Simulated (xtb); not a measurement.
xtb input (GFN2-xTB):

```bash
xtb mol.xyz --gfn 2 --ohess tight --chrg 1 --uhf 1
```
mol.xyz:
```
2

K     -0.56801738    -0.45578138    -0.76427985
F      0.55704761     0.41482950     0.70689261
```

Output:

```
-----------------------------------------------------------
     |                   =====================                   |
     |                           x T B                           |
     |                   =====================                   |
     |                         S. Grimme                         |
     |          Mulliken Center for Theoretical Chemistry        |
     |                    University of Bonn                     |
      -----------------------------------------------------------

   xtb is free software: you can redistribute it and/or modify it under
   the terms of the GNU Lesser General Public License as published by
   the Free Software Foundation, either version 3 of the License, or
   (at your option) any later version.

   xtb is distributed in the hope that it will be useful,
   but WITHOUT ANY WARRANTY; without even the implied warranty of
   MERCHANTABILITY or FITNESS FOR A PARTICULAR PURPOSE.  See the
   GNU Lesser General Public License for more details.

   Cite this work as:
   * C. Bannwarth, E. Caldeweyher, S. Ehlert, A. Hansen, P. Pracht,
     J. Seibert, S. Spicher, S. Grimme, WIREs Comput. Mol. Sci., 2020, 11,
     e01493. DOI: 10.1002/wcms.1493

   for GFN2-xTB:
   * C. Bannwarth, S. Ehlert and S. Grimme., J. Chem. Theory Comput., 2019,
     15, 1652-1671. DOI: 10.1021/acs.jctc.8b01176
   for GFN1-xTB:
   * S. Grimme, C. Bannwarth, P. Shushkov, J. Chem. Theory Comput., 2017,
     13, 1989-2009. DOI: 10.1021/acs.jctc.7b00118
   for GFN0-xTB:
   * P. Pracht, E. Caldeweyher, S. Ehlert, S. Grimme, ChemRxiv, 2019, preprint.
     DOI: 10.26434/chemrxiv.8326202.v1
   for GFN-FF:
   * S. Spicher and S. Grimme, Angew. Chem. Int. Ed., 2020, 59, 15665-15673.
     DOI: 10.1002/anie.202004239

   for ALPB and GBSA implicit solvation:
   * S. Ehlert, M. Stahn, S. Spicher, S. Grimme, J. Chem. Theory Comput.,
     2021, 17, 4250-4261. DOI: 10.1021/acs.jctc.1c00471

   for ddCOSMO and CPCM-X implicit solvation:
   * M. Stahn, S. Ehlert, S. Grimme, J. Phys. Chem. A,
     2023, XX, XXXX-XXXX. DOI: 10.1021/acs.jpca.3c04382

   for DFT-D4:
   * E. Caldeweyher, C. Bannwarth and S. Grimme, J. Chem. Phys., 2017,
     147, 034112. DOI: 10.1063/1.4993215
   * E. Caldeweyher, S. Ehlert, A. Hansen, H. Neugebauer, S. Spicher,
     C. Bannwarth and S. Grimme, J. Chem. Phys., 2019, 150, 154122.
     DOI: 10.1063/1.5090222
   * E. Caldeweyher, J.-M. Mewes, S. Ehlert and S. Grimme, Phys. Chem. Chem. Phys.
     2020, 22, 8499-8512. DOI: 10.1039/D0CP00502A

   for sTDA-xTB:
   * S. Grimme and C. Bannwarth, J. Chem. Phys., 2016, 145, 054103.
     DOI: 10.1063/1.4959605

   in the mass-spec context:
   * V. Asgeirsson, C. Bauer and S. Grimme, Chem. Sci., 2017, 8, 4879.
[...]

Wiberg/Mayer (AO) data.
largest (>0.10) Wiberg bond orders for each atom

 ---------------------------------------------------------------------------
     #   Z sym  total        # sym  WBO       # sym  WBO       # sym  WBO
 ---------------------------------------------------------------------------
     1  19 K    0.100 --     2 F    0.100
     2   9 F    0.100 --     1 K    0.100
 ---------------------------------------------------------------------------

molecular dipole:
                 x           y           z       tot (Debye)
 q only:       -1.629      -1.291      -2.170
   full:       -1.758      -1.391      -2.339       8.235
molecular quadrupole (traceless):
                xx          xy          yy          xz          yz          zz
 q only:       -0.635       3.895      -2.498       6.555       5.172       3.132
  q+dip:       -0.711       4.405      -2.827       7.414       5.845       3.538
   full:       -0.639       3.864      -2.474       6.500       5.137       3.114

           -------------------------------------------------
          |                Geometry Summary                 |
           -------------------------------------------------

      molecular mass/u    :       58.0967041
   center of mass at/Å    :       -0.3359240      -0.2761769      -0.4607812
  moments of inertia/u·Å² :       -0.2235437E-13   0.1543596E+03   0.1543596E+03
rotational constants/cm⁻¹ :       -0.7541091E+15   0.1092101E+00   0.1092101E+00

           -------------------------------------------------
          |               Frequency Printout                |
           -------------------------------------------------
 vibrational frequencies (cm⁻¹)
eigval :        0.00     0.00     0.00     0.00     0.00    71.76
Molecule has the following symmetry elements: (Cinf) (sigma)
It seems to be the Cinfv point group
 reduced masses (amu)
   1: 25.57   2: 25.57   3: 32.53   4: 32.53   5: 32.53   6: 25.57
 IR intensities (km·mol⁻¹)
   1:  7.38   2:  7.38   3: 16.78   4: 16.78   5: 16.78   6:  7.89
 Raman intensities (Ä⁴*amu⁻¹)
   1:  0.00   2:  0.00   3:  0.00   4:  0.00   5:  0.00   6:  0.00
 output can be read by thermo (or use thermo option).
 writing <g98.out> molden fake output.
 recommended (thermochemical) frequency scaling factor: 1.0
           -------------------------------------------------
          |             Thermodynamic Functions             |
           -------------------------------------------------

cin symmetry found (for desy threshold:  0.10E+00) used in thermo

          ...................................................
          :                      SETUP                      :
          :.................................................:
          :  # frequencies                           1      :
          :  # imaginary freq.                       0      :
          :  linear?                              true      :
          :  only rotor calc.                    false      :
          :  symmetry                              cin      :
          :  rotational number                       1      :
          :  scaling factor                  1.0000000      :
          :  rotor cutoff                   50.0000000 cm⁻¹ :
          :  imag. cutoff                  -20.0000000 cm⁻¹ :
          :.................................................:

    mode    ω/cm⁻¹     T·S(HO)/kcal·mol⁻¹    T·S(FR)/kcal·mol⁻¹   T·S(vib)
   ------------------------------------------------------------------------
       1     71.76    -1.22376 ( 80.93%)    -0.94885 ( 19.07%)    -1.17132
   ------------------------------------------------------------------------

   temp. (K)  partition function   enthalpy   heat capacity  entropy
                                   cal/mol     cal/K/mol   cal/K/mol   J/K/mol
 298.15  VIB   3.42                  495.823      1.782      3.929
         ROT  0.190E+04              592.502      1.987     16.988
         INT  0.648E+04             1088.324      3.769     20.916
         TR   0.428E+27             1481.254      4.968     38.082
         TOT                        2569.5783     8.7372    58.9984   246.8492

       T/K    H(0)-H(T)+PV         H(T)/Eh          T*S/Eh         G(T)/Eh
   ------------------------------------------------------------------------
    298.15    0.409488E-02    0.425836E-02    0.280320E-01   -0.237737E-01
   ------------------------------------------------------------------------

         :::::::::::::::::::::::::::::::::::::::::::::::::::::
         ::                  THERMODYNAMIC                  ::
         :::::::::::::::::::::::::::::::::::::::::::::::::::::
         :: total free energy          -4.459053185309 Eh   ::
         ::.................................................::
         :: total energy               -4.435279517814 Eh   ::
         :: zero point energy           0.000163479250 Eh   ::
         :: G(RRHO) w/o ZPVE           -0.023937146745 Eh   ::
         :: G(RRHO) contrib.           -0.023773667495 Eh   ::
         :::::::::::::::::::::::::::::::::::::::::::::::::::::

optimized geometry written to: xtbopt.xyz

           -------------------------------------------------
          | TOTAL ENERGY               -4.435279517814 Eh   |
          | TOTAL ENTHALPY             -4.431021154882 Eh   |
          | TOTAL FREE ENERGY          -4.459053185309 Eh   |
          | GRADIENT NORM               0.000008907867 Eh/α |
          | HOMO-LUMO GAP               3.961290636893 eV   |
           -------------------------------------------------

------------------------------------------------------------------------
------------------------------------------------------------------------
 total:
 SCF:
Note: The following floating-point exceptions are signalling: IEEE_UNDERFLOW_FLAG IEEE_DENORMAL
normal termination of xtb
 ANC optimizer:
 analytical hessian:
```
